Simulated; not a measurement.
# Molecular dynamics of C₂H₉FOSi

Input:

```yaml
crystal:
  periodic: [false, false, false]
  atoms:
    - { symbol: Si, position_ang: [-0.8035, -0.3838, 0.3901] }
    - { symbol: F, position_ang: [0.5483, -1.7609, -0.149] }
    - { symbol: H, position_ang: [-1.6894, -1.3909, -0.1796] }
    - { symbol: H, position_ang: [-1.5658, 0.8763, 0.2515] }
    - { symbol: C, position_ang: [-0.1156, -0.4079, 2.1447] }
    - { symbol: H, position_ang: [1.041, -0.7862, -0.6537] }
    - { symbol: O, position_ang: [0.7553, 0.4522, -0.6766] }
    - { symbol: C, position_ang: [0.4908, 1.03, -1.9137] }
    - { symbol: H, position_ang: [0.7233, 0.2747, 2.2405] }
    - { symbol: H, position_ang: [-0.8825, -0.0983, 2.8457] }
    - { symbol: H, position_ang: [0.2227, -1.3972, 2.4307] }
    - { symbol: H, position_ang: [-0.0129, 1.9877, -1.7604] }
    - { symbol: H, position_ang: [-0.1472, 0.396, -2.5363] }
    - { symbol: H, position_ang: [1.4355, 1.2083, -2.4337] }
magnetization:
  spin_polarized: true
basis:
  gaussian: { orbitals: "6-31G" }
hamiltonian:
  xc: revpbe
md:
  timestep: 0.5
  n_steps: 150
  ensemble: nve
  temperature: 100.0
  initial_velocities: maxwell_boltzmann
  seed: 698365
```

Run as:

```bash
$ dft run input.yaml --threads 1 --pin off --max-ram 2048MiB --backend cpu --events-out ev --progress --plain --runs-dir out
```

It starts from a rough guess of a transition structure, not a stationary point.

Output, in part (one step line in 2, the closing report, with atoms numbered from 0):

```
md step     0: t =     0.00 fs  T =   100.0 K  F+E_penalty+E_count = -14855.12559096 eV  E_kin = 0.155112 eV  conserved = -14854.97047896 eV  (26 SCF iters)
md step     2: t =     1.00 fs  T =    98.2 K  F+E_penalty+E_count = -14855.12267587 eV  E_kin = 0.152336 eV  conserved = -14854.97033972 eV  (24 SCF iters)
md step     4: t =     2.00 fs  T =   121.0 K  F+E_penalty+E_count = -14855.15819384 eV  E_kin = 0.187626 eV  conserved = -14854.97056802 eV  (29 SCF iters)
md step     6: t =     3.00 fs  T =   159.1 K  F+E_penalty+E_count = -14855.21782326 eV  E_kin = 0.246799 eV  conserved = -14854.97102435 eV  (29 SCF iters)
md step     8: t =     4.00 fs  T =   195.2 K  F+E_penalty+E_count = -14855.27404925 eV  E_kin = 0.302753 eV  conserved = -14854.97129644 eV  (30 SCF iters)
md step    10: t =     5.00 fs  T =   218.1 K  F+E_penalty+E_count = -14855.30957215 eV  E_kin = 0.338277 eV  conserved = -14854.97129557 eV  (30 SCF iters)
md step    12: t =     6.00 fs  T =   227.3 K  F+E_penalty+E_count = -14855.32387100 eV  E_kin = 0.352569 eV  conserved = -14854.97130244 eV  (30 SCF iters)
md step    14: t =     7.00 fs  T =   224.8 K  F+E_penalty+E_count = -14855.31999868 eV  E_kin = 0.348665 eV  conserved = -14854.97133387 eV  (30 SCF iters)
md step    16: t =     8.00 fs  T =   215.2 K  F+E_penalty+E_count = -14855.30469282 eV  E_kin = 0.333805 eV  conserved = -14854.97088814 eV  (30 SCF iters)
md step    18: t =     9.00 fs  T =   218.1 K  F+E_penalty+E_count = -14855.30864120 eV  E_kin = 0.338262 eV  conserved = -14854.97037895 eV  (30 SCF iters)
md step    20: t =    10.00 fs  T =   248.4 K  F+E_penalty+E_count = -14855.35643060 eV  E_kin = 0.385266 eV  conserved = -14854.97116486 eV  (30 SCF iters)
md step    22: t =    11.00 fs  T =   279.0 K  F+E_penalty+E_count = -14855.40480672 eV  E_kin = 0.432692 eV  conserved = -14854.97211473 eV  (30 SCF iters)
md step    24: t =    12.00 fs  T =   276.1 K  F+E_penalty+E_count = -14855.40011640 eV  E_kin = 0.428263 eV  conserved = -14854.97185372 eV  (30 SCF iters)
md step    26: t =    13.00 fs  T =   245.1 K  F+E_penalty+E_count = -14855.35138215 eV  E_kin = 0.380211 eV  conserved = -14854.97117095 eV  (30 SCF iters)
md step    28: t =    14.00 fs  T =   210.1 K  F+E_penalty+E_count = -14855.29664030 eV  E_kin = 0.325885 eV  conserved = -14854.97075577 eV  (30 SCF iters)
md step    30: t =    15.00 fs  T =   188.3 K  F+E_penalty+E_count = -14855.26258727 eV  E_kin = 0.292063 eV  conserved = -14854.97052407 eV  (26 SCF iters)
md step    32: t =    16.00 fs  T =   188.9 K  F+E_penalty+E_count = -14855.26353415 eV  E_kin = 0.293011 eV  conserved = -14854.97052298 eV  (29 SCF iters)
md step    34: t =    17.00 fs  T =   210.7 K  F+E_penalty+E_count = -14855.29783399 eV  E_kin = 0.326780 eV  conserved = -14854.97105446 eV  (30 SCF iters)
md step    36: t =    18.00 fs  T =   233.7 K  F+E_penalty+E_count = -14855.33433808 eV  E_kin = 0.362431 eV  conserved = -14854.97190695 eV  (30 SCF iters)
md step    38: t =    19.00 fs  T =   231.8 K  F+E_penalty+E_count = -14855.33133605 eV  E_kin = 0.359585 eV  conserved = -14854.97175081 eV  (30 SCF iters)
md step    40: t =    20.00 fs  T =   217.2 K  F+E_penalty+E_count = -14855.30727231 eV  E_kin = 0.336858 eV  conserved = -14854.97041401 eV  (30 SCF iters)
md step    42: t =    21.00 fs  T =   232.8 K  F+E_penalty+E_count = -14855.33188695 eV  E_kin = 0.361053 eV  conserved = -14854.97083434 eV  (31 SCF iters)
md step    44: t =    22.00 fs  T =   265.8 K  F+E_penalty+E_count = -14855.38442774 eV  E_kin = 0.412355 eV  conserved = -14854.97207246 eV  (30 SCF iters)
md step    46: t =    23.00 fs  T =   273.6 K  F+E_penalty+E_count = -14855.39614592 eV  E_kin = 0.424401 eV  conserved = -14854.97174508 eV  (30 SCF iters)
md step    48: t =    24.00 fs  T =   259.2 K  F+E_penalty+E_count = -14855.37305350 eV  E_kin = 0.402002 eV  conserved = -14854.97105164 eV  (30 SCF iters)
md step    50: t =    25.00 fs  T =   244.8 K  F+E_penalty+E_count = -14855.35055325 eV  E_kin = 0.379723 eV  conserved = -14854.97083072 eV  (30 SCF iters)
md step    52: t =    26.00 fs  T =   240.5 K  F+E_penalty+E_count = -14855.34381715 eV  E_kin = 0.373088 eV  conserved = -14854.97072868 eV  (30 SCF iters)
md step    54: t =    27.00 fs  T =   250.9 K  F+E_penalty+E_count = -14855.35985134 eV  E_kin = 0.389211 eV  conserved = -14854.97064074 eV  (30 SCF iters)
md step    56: t =    28.00 fs  T =   278.3 K  F+E_penalty+E_count = -14855.40255711 eV  E_kin = 0.431614 eV  conserved = -14854.97094340 eV  (30 SCF iters)
md step    58: t =    29.00 fs  T =   310.5 K  F+E_penalty+E_count = -14855.45343099 eV  E_kin = 0.481620 eV  conserved = -14854.97181119 eV  (30 SCF iters)
md step    60: t =    30.00 fs  T =   319.5 K  F+E_penalty+E_count = -14855.46778147 eV  E_kin = 0.495523 eV  conserved = -14854.97225839 eV  (29 SCF iters)
md step    62: t =    31.00 fs  T =   299.2 K  F+E_penalty+E_count = -14855.43500609 eV  E_kin = 0.464113 eV  conserved = -14854.97089281 eV  (29 SCF iters)
md step    64: t =    32.00 fs  T =   298.8 K  F+E_penalty+E_count = -14855.43370967 eV  E_kin = 0.463413 eV  conserved = -14854.97029672 eV  (29 SCF iters)
md step    66: t =    33.00 fs  T =   336.1 K  F+E_penalty+E_count = -14855.49334378 eV  E_kin = 0.521365 eV  conserved = -14854.97197878 eV  (28 SCF iters)
md step    68: t =    34.00 fs  T =   358.1 K  F+E_penalty+E_count = -14855.52777717 eV  E_kin = 0.555515 eV  conserved = -14854.97226243 eV  (29 SCF iters)
md step    70: t =    35.00 fs  T =   346.5 K  F+E_penalty+E_count = -14855.50882252 eV  E_kin = 0.537413 eV  conserved = -14854.97140909 eV  (29 SCF iters)
md step    72: t =    36.00 fs  T =   326.2 K  F+E_penalty+E_count = -14855.47694503 eV  E_kin = 0.506043 eV  conserved = -14854.97090189 eV  (30 SCF iters)
md step    74: t =    37.00 fs  T =   317.5 K  F+E_penalty+E_count = -14855.46317597 eV  E_kin = 0.492470 eV  conserved = -14854.97070612 eV  (31 SCF iters)
md step    76: t =    38.00 fs  T =   328.0 K  F+E_penalty+E_count = -14855.47948318 eV  E_kin = 0.508700 eV  conserved = -14854.97078296 eV  (30 SCF iters)
md step    78: t =    39.00 fs  T =   352.7 K  F+E_penalty+E_count = -14855.51855671 eV  E_kin = 0.547066 eV  conserved = -14854.97149038 eV  (30 SCF iters)
md step    80: t =    40.00 fs  T =   366.1 K  F+E_penalty+E_count = -14855.54023138 eV  E_kin = 0.567913 eV  conserved = -14854.97231860 eV  (30 SCF iters)
md step    82: t =    41.00 fs  T =   348.5 K  F+E_penalty+E_count = -14855.51173612 eV  E_kin = 0.540507 eV  conserved = -14854.97122935 eV  (30 SCF iters)
md step    84: t =    42.00 fs  T =   343.4 K  F+E_penalty+E_count = -14855.50252871 eV  E_kin = 0.532635 eV  conserved = -14854.96989347 eV  (30 SCF iters)
md step    86: t =    43.00 fs  T =   388.7 K  F+E_penalty+E_count = -14855.57492660 eV  E_kin = 0.602877 eV  conserved = -14854.97204914 eV  (30 SCF iters)
md step    88: t =    44.00 fs  T =   417.2 K  F+E_penalty+E_count = -14855.62018384 eV  E_kin = 0.647197 eV  conserved = -14854.97298677 eV  (30 SCF iters)
md step    90: t =    45.00 fs  T =   389.7 K  F+E_penalty+E_count = -14855.57606212 eV  E_kin = 0.604532 eV  conserved = -14854.97153032 eV  (30 SCF iters)
md step    92: t =    46.00 fs  T =   349.4 K  F+E_penalty+E_count = -14855.51235883 eV  E_kin = 0.541895 eV  conserved = -14854.97046384 eV  (30 SCF iters)
md step    94: t =    47.00 fs  T =   336.2 K  F+E_penalty+E_count = -14855.49199801 eV  E_kin = 0.521538 eV  conserved = -14854.97046004 eV  (30 SCF iters)
md step    96: t =    48.00 fs  T =   352.7 K  F+E_penalty+E_count = -14855.51806144 eV  E_kin = 0.547077 eV  conserved = -14854.97098469 eV  (28 SCF iters)
md step    98: t =    49.00 fs  T =   377.4 K  F+E_penalty+E_count = -14855.55732668 eV  E_kin = 0.585443 eV  conserved = -14854.97188410 eV  (29 SCF iters)
md step   100: t =    50.00 fs  T =   377.7 K  F+E_penalty+E_count = -14855.55827058 eV  E_kin = 0.585794 eV  conserved = -14854.97247673 eV  (29 SCF iters)
md step   102: t =    51.00 fs  T =   343.8 K  F+E_penalty+E_count = -14855.50407595 eV  E_kin = 0.533309 eV  conserved = -14854.97076691 eV  (29 SCF iters)
md step   104: t =    52.00 fs  T =   342.0 K  F+E_penalty+E_count = -14855.49971055 eV  E_kin = 0.530427 eV  conserved = -14854.96928405 eV  (25 SCF iters)
md step   106: t =    53.00 fs  T =   413.9 K  F+E_penalty+E_count = -14855.61417010 eV  E_kin = 0.642057 eV  conserved = -14854.97211322 eV  (28 SCF iters)
md step   108: t =    54.00 fs  T =   469.2 K  F+E_penalty+E_count = -14855.70130002 eV  E_kin = 0.727801 eV  conserved = -14854.97349929 eV  (29 SCF iters)
md step   110: t =    55.00 fs  T =   451.4 K  F+E_penalty+E_count = -14855.67197351 eV  E_kin = 0.700129 eV  conserved = -14854.97184478 eV  (29 SCF iters)
md step   112: t =    56.00 fs  T =   412.1 K  F+E_penalty+E_count = -14855.60922546 eV  E_kin = 0.639140 eV  conserved = -14854.97008545 eV  (30 SCF iters)
md step   114: t =    57.00 fs  T =   416.2 K  F+E_penalty+E_count = -14855.61551268 eV  E_kin = 0.645628 eV  conserved = -14854.96988445 eV  (25 SCF iters)
md step   116: t =    58.00 fs  T =   472.7 K  F+E_penalty+E_count = -14855.70435519 eV  E_kin = 0.733191 eV  conserved = -14854.97116454 eV  (28 SCF iters)
md step   118: t =    59.00 fs  T =   532.7 K  F+E_penalty+E_count = -14855.79929903 eV  E_kin = 0.826359 eV  conserved = -14854.97294025 eV  (29 SCF iters)
md step   120: t =    60.00 fs  T =   534.0 K  F+E_penalty+E_count = -14855.80147298 eV  E_kin = 0.828299 eV  conserved = -14854.97317441 eV  (30 SCF iters)
md step   122: t =    61.00 fs  T =   482.2 K  F+E_penalty+E_count = -14855.71809720 eV  E_kin = 0.747901 eV  conserved = -14854.97019594 eV  (29 SCF iters)
md step   124: t =    62.00 fs  T =   479.2 K  F+E_penalty+E_count = -14855.71299598 eV  E_kin = 0.743246 eV  conserved = -14854.96975005 eV  (30 SCF iters)
md step   126: t =    63.00 fs  T =   539.2 K  F+E_penalty+E_count = -14855.80918812 eV  E_kin = 0.836347 eV  conserved = -14854.97284064 eV  (30 SCF iters)
md step   128: t =    64.00 fs  T =   561.1 K  F+E_penalty+E_count = -14855.84352035 eV  E_kin = 0.870404 eV  conserved = -14854.97311588 eV  (29 SCF iters)
md step   130: t =    65.00 fs  T =   521.6 K  F+E_penalty+E_count = -14855.78069724 eV  E_kin = 0.809125 eV  conserved = -14854.97157241 eV  (29 SCF iters)
md step   132: t =    66.00 fs  T =   473.8 K  F+E_penalty+E_count = -14855.70518168 eV  E_kin = 0.734955 eV  conserved = -14854.97022687 eV  (28 SCF iters)
md step   134: t =    67.00 fs  T =   470.1 K  F+E_penalty+E_count = -14855.69912938 eV  E_kin = 0.729150 eV  conserved = -14854.96997914 eV  (28 SCF iters)
md step   136: t =    68.00 fs  T =   517.9 K  F+E_penalty+E_count = -14855.77476387 eV  E_kin = 0.803289 eV  conserved = -14854.97147526 eV  (27 SCF iters)
md step   138: t =    69.00 fs  T =   561.2 K  F+E_penalty+E_count = -14855.84393781 eV  E_kin = 0.870434 eV  conserved = -14854.97350406 eV  (27 SCF iters)
md step   140: t =    70.00 fs  T =   537.6 K  F+E_penalty+E_count = -14855.80623676 eV  E_kin = 0.833933 eV  conserved = -14854.97230394 eV  (26 SCF iters)
md step   142: t =    71.00 fs  T =   496.6 K  F+E_penalty+E_count = -14855.73981824 eV  E_kin = 0.770242 eV  conserved = -14854.96957580 eV  (26 SCF iters)
md step   144: t =    72.00 fs  T =   520.7 K  F+E_penalty+E_count = -14855.77924658 eV  E_kin = 0.807718 eV  conserved = -14854.97152837 eV  (26 SCF iters)
md step   146: t =    73.00 fs  T =   555.5 K  F+E_penalty+E_count = -14855.83422394 eV  E_kin = 0.861678 eV  conserved = -14854.97254558 eV  (27 SCF iters)
md step   148: t =    74.00 fs  T =   556.4 K  F+E_penalty+E_count = -14855.83424449 eV  E_kin = 0.863001 eV  conserved = -14854.97124346 eV  (29 SCF iters)
md step   150: t =    75.00 fs  T =   559.0 K  F+E_penalty+E_count = -14855.83747441 eV  E_kin = 0.867016 eV  conserved = -14854.97045792 eV  (29 SCF iters)
Total energy: -14855.83751646 eV, -545.9419590816 hartree
Atom 0 at    -0.816073    -0.728162     0.629160 Å, force    -0.850726     0.334524    -0.767316 eV/Å
Atom 1 at     0.326033    -1.762968    -0.250433 Å, force    -0.438701     0.201746     0.582685 eV/Å
Atom 2 at    -2.147940    -1.582152     0.718689 Å, force     0.844889     0.223317     0.086200 eV/Å
Atom 3 at    -1.249764     0.474615    -0.308978 Å, force     0.184897    -0.751273     0.823572 eV/Å
Atom 4 at    -0.283313    -0.222408     2.438382 Å, force    -0.342934    -0.127750     0.006023 eV/Å
Atom 5 at     1.539610    -0.351562    -1.280144 Å, force    -1.202663     2.264437     0.244696 eV/Å
Atom 6 at     1.116735     0.585959    -1.043519 Å, force     1.707822    -2.145073     0.913491 eV/Å
Atom 7 at     0.593168     1.329088    -2.119724 Å, force    -0.704221     0.418468    -2.406071 eV/Å
Atom 8 at     0.316774     0.700373     2.497969 Å, force     0.047909    -0.078400    -0.230718 eV/Å
Atom 9 at    -1.220866    -0.055471     3.028302 Å, force     0.296989    -0.089219    -0.331322 eV/Å
Atom 10 at     0.271137    -1.038096     2.939945 Å, force    -0.019653     0.037807    -0.120883 eV/Å
Atom 11 at    -0.320690     1.880957    -1.823410 Å, force     0.193459    -0.040118     0.493709 eV/Å
Atom 12 at     0.225074     0.685605    -2.971937 Å, force     0.367138     0.214201     0.328279 eV/Å
Atom 13 at     1.292796     2.092630    -2.565446 Å, force    -0.084205    -0.462667     0.377654 eV/Å
Dipole moment:    -0.069734     0.202000     0.032653 e Å
```

The run went to its last step. The conserved energy stayed within 0.22 meV per atom of its start (net change 0.0015 meV per atom), so the integration is sound. The system heated up, since it started high on the potential surface and ran downhill. A run of 0.075 ps of so small a system gives no equilibrium averages. The orbitals stay closed-shell, which can raise the energy where a bond breaks towards radicals; this wasn't checked here. Limits of this set-up: no polarisation functions.

The step under study would form Si1–O7, F2–H6 and break Si1–F2, H6–O7. These pairs go: Si1–O7 2.07 → 2.87 Å, F2–H6 1.20 → 2.13 Å, Si1–F2 2.00 → 1.77 Å, H6–O7 1.27 → 1.06 Å. In the last frame they stand as before the step (other bonds may differ from the relaxed reactants and products). It ends as CH4O + CH5FSi. Pairs count as bonded within 1.25 times the sum of covalent radii (0.12 Å more for H–H).

Last frame:

```xyz
14
Properties=species:S:1:pos:R:3
Si -0.816 -0.728 0.629
F 0.326 -1.763 -0.250
H -2.148 -1.582 0.719
H -1.250 0.475 -0.309
C -0.283 -0.222 2.438
H 1.540 -0.352 -1.280
O 1.117 0.586 -1.044
C 0.593 1.329 -2.120
H 0.317 0.700 2.498
H -1.221 -0.056 3.028
H 0.271 -1.038 2.940
H -0.321 1.881 -1.823
H 0.225 0.686 -2.972
H 1.293 2.093 -2.565
```

Time of the run: 14 min on 1 thread of Arm Neoverse V1, with other jobs on the host, peak memory 0.15 GiB.
